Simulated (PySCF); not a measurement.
Radial density of Pa⁸³⁺ (protactinium, charge +83)

UHF, [He] 2s2 2p4, high-spin 3P determinant. All numbers are calculated (PySCF 2.14, scalar relativity by spin-free X2C-1e, in an uncontracted even-tempered set (18 s from 68 bohr⁻², ratio 2.2; 13 p from 88 bohr⁻², ratio 2.2; 5 d from 340 bohr⁻², ratio 2.4; 5 f from 510 bohr⁻², ratio 2.4; 4 g from 760 bohr⁻², ratio 2.4)).

```json
{"r (bohr)": "0.0122", "4πr²ρ (e/bohr)": "112.0", "4πr²(ρα − ρβ)": "6.8005"}
{"r (bohr)": "0.0206", "4πr²ρ (e/bohr)": "82.83", "4πr²(ρα − ρβ)": "19.4220"}
{"r (bohr)": "0.0346", "4πr²ρ (e/bohr)": "102.8", "4πr²(ρα − ρβ)": "34.7593"}
{"r (bohr)": "0.0582", "4πr²ρ (e/bohr)": "88.69", "4πr²(ρα − ρβ)": "27.4949"}
{"r (bohr)": "0.0979", "4πr²ρ (e/bohr)": "17.63", "4πr²(ρα − ρβ)": "5.3863"}
{"r (bohr)": "0.165", "4πr²ρ (e/bohr)": "0.2974", "4πr²(ρα − ρβ)": "0.0982"}
{"r (bohr)": "0.277", "4πr²ρ (e/bohr)": "0.0001051", "4πr²(ρα − ρβ)": "0.0000"}
```

Densities and radii are taken from the X2C orbitals without a picture-change correction, which distorts them close to the nucleus.

Spin-orbit coupling is strong in this species (close to jj coupling), so the high-spin LS determinant is a model state, not a physical level.
